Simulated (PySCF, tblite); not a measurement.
Isomers of C2H4F3Si (doublet state), one GFN2-xTB conformer each. Single-point energies are computed at B3LYP/pcH-1 (PySCF, gas phase, no added dispersion term), electronic only. GFN2-xTB treats the open shell by occupation alone, and not every SCF solution was tested for stability.

| SMILES | GFN2-xTB relative energy (kJ/mol) |
| --- | --- |
| FC(F)(F)[CH][SiH3] | 58.1 |
| FC(F)(F)C[SiH2] | 0.0 |

Conformers: `[F:1][C:2]([F:3])([F:4])[CH2:5][SiH2:6]` (doublet state) with C2–C5–Si6–H -66° and 66°.

Task: What does B3LYP/pcH-1 give for the same structures?

Result: 
```
            SMILES  B3LYP/pcH-1 E (Eh)  B3LYP/pcH-1 (kJ/mol)  GFN2-xTB (kJ/mol)  point group
   FC(F)(F)C[SiH2]          -667.63242                   0.0                0.0           Cs
FC(F)(F)[CH][SiH3]          -667.61856                  36.4               58.1      near Cs
```

Both levels put the same isomer lowest. 

Task: What happens when harmonic zero-point energies from GFN2-xTB frequencies are added?

Result: 
```csv
SMILES,ZPE (kJ/mol),electronic (kJ/mol),with ZPE (kJ/mol)
FC(F)(F)C[SiH2],145.8,0.0,0.0
FC(F)(F)[CH][SiH3],132.2,36.4,22.7
```

The zero-point energies span 13.6 kJ/mol. The order is unchanged.

Wall time of the runs with 10 atoms in the input: PySCF (2 runs), 30 to 33 s each. They ran on one thread of Arm Neoverse V2. The hosts were shared with other jobs, which can slow a run.
